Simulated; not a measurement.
Ionisation ladder of protactinium, from Pa21+ to Pa23+. Each ion is in the ground configuration listed by NIST, and IE = E(next ion) - E(this ion). Calculated with a radial shooting solver on a logarithmic mesh with Libxc functionals: Dirac Kohn-Sham, PBE, spin-unpolarised, spherical densities, point nucleus; open shells are shared between the two j in proportion to 2j + 1.

Pa21+: configuration [Xe] 4f14 5d2; E (hartree) -27144.6404; IE, Delta-SCF (eV) 512.30; -e(HOMO) (eV) 493.86; HOMO 5d5/2; IE, NIST (eV) 518; kind theory; error (eV) -5.7
Pa22+: configuration [Xe] 4f14 5d1; E (hartree) -27125.8136; IE, Delta-SCF (eV) 541.15; -e(HOMO) (eV) 522.41; HOMO 5d5/2; IE, NIST (eV) 546; kind theory; error (eV) -4.9
Pa23+: configuration [Xe] 4f14; E (hartree) -27105.9267; IE, Delta-SCF (eV) 696.35; -e(HOMO) (eV) 659.90; HOMO 5p3/2; IE, NIST (eV) 690; kind theory; error (eV) +6.3

Reference values: NIST Atomic Spectra Database (exp. = measured, semi-emp. = semi-empirical, theory = theoretical value adopted there). The ionisation energy per charge of the ion left behind rises most, in proportion, at Pa23+ ([Xe] 4f14), from 23.528 to 29.015 eV. Spin polarisation and multiplet splitting are left out, so open shells lie too high by an amount that depends on their filling. Sharing an open shell by 2j + 1 raises it above the true ground level by a part of the spin-orbit splitting, which enters the differences from NIST.

Beside tabulated values, note that spin-unpolarised runs miss the spin-polarisation part of the exchange energy of open shells.

Cost: 4 timed runs behind this needed 0.15 to 4 s of wall time each, on one thread (processor not recorded).
